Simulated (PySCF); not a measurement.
Sb(Me)2(TeH) (C2H7SbTe), SMILES [CH3][Sb]([CH3])[TeH].

The structure is a stationary point at PBE0-D3(BJ)/def2-SVP. The structure was generated by enumeration; whether it is a known compound was not checked. The def2 effective core potentials stand for the cores of Sb, Te; spin–orbit coupling is left out.

Two levels are set side by side: TDDFT-PBE/def2-SVPD (PySCF) and TDDFT-B3LYP/def2-SVPD (PySCF). Vertical, same geometry. The lowest singlet is HOMO→LUMO 100 % with PBE and HOMO→LUMO 99 % with the other functional; states are paired by order. Differences are taken from unrounded values.

| quantity | TDDFT-B3LYP | TDDFT-PBE | TDDFT-PBE minus TDDFT-B3LYP |
|---|---|---|---|
| lowest singlet excitation (eV) | 3.43 | 3.29 | -0.14 |
| lowest triplet excitation (TDA) (eV) | 3.10 | 2.96 | -0.14 |
| first bright state (f over 0.05) (eV) | 4.52 | 4.30 | -0.22 |
| its oscillator strength | 0.12 | 0.05 | -0.07 |

A lower first singlet is the usual sign of a functional without exact exchange. Differences between two approximate levels are no errors against the true value.

Rough cost on one machine, each run with all the roots and properties that it gave: TDDFT-B3LYP against TDDFT-PBE about 4 times.
